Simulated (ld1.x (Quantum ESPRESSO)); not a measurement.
fermium: TM pseudisation with LDA (PZ), scalar-relativistic reference atom.

- Element: Fm (Z = 100)
- Generator: ld1.x (Quantum ESPRESSO) 7.5
- Type: norm-conserving Troullier–Martins (Kleinman–Bylander form)
- Functional: LDA (PZ)
- Relativity: scalar-relativistic
- Frozen core: [Rn]
- Valence charge: 14
- Reference configuration: 5f12 6d0.5 7s1.5 7p0
- Partial waves: 7s (bound): rc 3.00 bohr; 7p (bound, empty): rc 3.10 bohr; 5f (bound): rc 1.35 bohr; 6d (bound): rc 4.00 bohr
- Local potential: the d channel
- Core correction: Bessel-smoothed model core inside 0.85 bohr

All-electron outer shells of the reference configuration (LDA (PZ), scalar-relativistic, ld1.x):

| shell | level (eV) | outermost node (bohr) | outermost maximum (bohr) |
| --- | --- | --- | --- |
| 6s | -60.34 | 0.66 | 1.14 |
| 6p | -25.12 | 0.76 | 1.39 |
| 5f | -5.12 | 0.37 | 0.82 |
| 7s | -4.34 | 1.50 | 3.14 |
| 7p | -1.01 | 2.00 | 5.05 |
| 6d | -0.75 | 0.91 | 2.45 |

(1) Estimate the cutoffs (Ry, on a coarse ladder) from which the occupation-weighted sum of valence levels, in a spherical-Bessel basis at the reference potential, stays within 10 and 1 mRy of its value at 400 Ry.

(2) Does the potential have ghost states?

(3) Which valence shell sets the plane-wave cutoff?

## Answers

(1) 160 Ry and 260 Ry.

(2) Ghost state, extra bound levels that the all-electron valence spectrum of the same l lacks: s at -2.11 eV. A true bound ghost makes a file unfit for plane-wave use. The logarithmic derivative shows an extra or strongly shifted pseudo pole above the reference energy (s near -0.15 Ry, p near 0.31 Ry).

(3) 5f: its level needs 160 Ry to come within 1 mRy, against 10 Ry for 7s.

Its largest configuration-test error is +117 meV (5f12 6d0 7s0 7p1). 2 of 9 tests not solved or not reliable. Not counted: 5f11 6d1 7s1 7p0 (solver errors, printed error -3.8 eV); 5f11 6d0 7s2 7p0 (solver errors, printed error -1540 eV).

Time and hardware: the run behind this took 3 s of wall time on one thread (processor not recorded).
